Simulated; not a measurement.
`OC(O)(O)[SiH2]F` + `F[SiH2]O[SiH3]` → `F[SiH2][SiH2]F` + `OC(O)(O)O[SiH3]`  (redistribution)

Program: an electronic-structure code. Geometries: PBE0-D4/def2-TZVP. ΔE: electronic, gas phase. CCSD(T)/CBS is the MP2 limit (def2-TZVPP, def2-QZVPP) plus CCSD(T) − MP2 in def2-TZVPP, frozen cores. This one scheme is used for every species. Functionals use def2-TZVPP. B3LYP here is the variant with VWN-RPA as its local correlation; programs differ in this. One conformer a species, not always the lowest.

`OC(O)(O)[SiH2]F`:

```xyz
11

O     1.445    0.271   -0.573
C     0.355   -0.364    0.053
O     0.642   -0.739    1.348
O     0.109   -1.515   -0.704
Si   -1.208    0.739    0.063
F    -0.782    2.187    0.609
H     1.643    1.079   -0.088
H     1.333   -1.415    1.305
H     0.396   -1.334   -1.606
H    -1.662    0.898   -1.339
H    -2.272    0.192    0.932
```

`F[SiH2]O[SiH3]`:

```xyz
9

F     0.002   -1.616    1.840
Si    0.996   -0.739    0.953
O     0.163    0.415    0.187
Si   -0.944    0.827   -0.951
H     1.965   -0.098    1.864
H     1.629   -1.655   -0.022
H    -0.596    2.172   -1.467
H    -2.296    0.854   -0.342
H    -0.919   -0.159   -2.062
```

`F[SiH2][SiH2]F`:

Cartesian coordinates in Å:
```
F 0.003 -0.022 -2.263
Si -0.795 -0.022 -0.868
Si 0.795 0.022 0.868
F -0.003 0.020 2.263
H -1.675 1.175 -0.839
H -1.633 -1.247 -0.815
H 1.675 -1.174 0.838
H 1.633 1.247 0.817
```

`OC(O)(O)O[SiH3]`:

Cartesian coordinates in Å:
```
O -0.691 1.260 -0.545
C 0.423 0.721 0.077
O 0.806 1.613 1.066
O 1.394 0.525 -0.881
O 0.178 -0.505 0.657
Si -0.753 -1.680 -0.064
H -1.227 1.677 0.138
H 1.432 1.154 1.636
H 1.488 1.354 -1.362
H -0.450 -2.908 0.706
H -2.196 -1.357 0.066
H -0.404 -1.854 -1.493
```

(1) Is it downhill or uphill in electronic energy at CCSD(T)/CBS, and by how much? (Best estimate.)

(2) What do these levels give: PBE-D4, r2SCAN-D4, PBE0-D4, B3LYP, CCSD(T)/def2-TZVPP, MP2/def2-QZVPP? (Estimate.)

Largest T1 diagnostic among the species: 0.012.

## Answers

(1) Computed: Uphill: ΔE = +1.52 eV.

(2) The calculation gave: PBE-D4 1.29, r2SCAN-D4 1.40, PBE0-D4 1.29, B3LYP 1.48, CCSD(T)/def2-TZVPP 1.46, MP2/def2-QZVPP 1.62 eV.

Wall times of runs on species here (8 to 12 atoms): PBE-D4/def2-TZVPP single point (4 runs), 2 to 3.3 s each on 2 to 4 threads; r2SCAN-D4/def2-TZVPP single point (4 runs), 4.1 to 5.5 s each on 2 to 4 threads; PBE0-D4/def2-TZVP relaxation (4 runs), 27 to 56 s each on 2 to 4 threads; PBE0-D4/def2-TZVP vibrational analysis, 2.1 min on 2 threads. They ran on various AMD EPYC, Arm Neoverse and Intel Xeon processors (where recorded). Some hosts were shared with other jobs. The program was a development build.
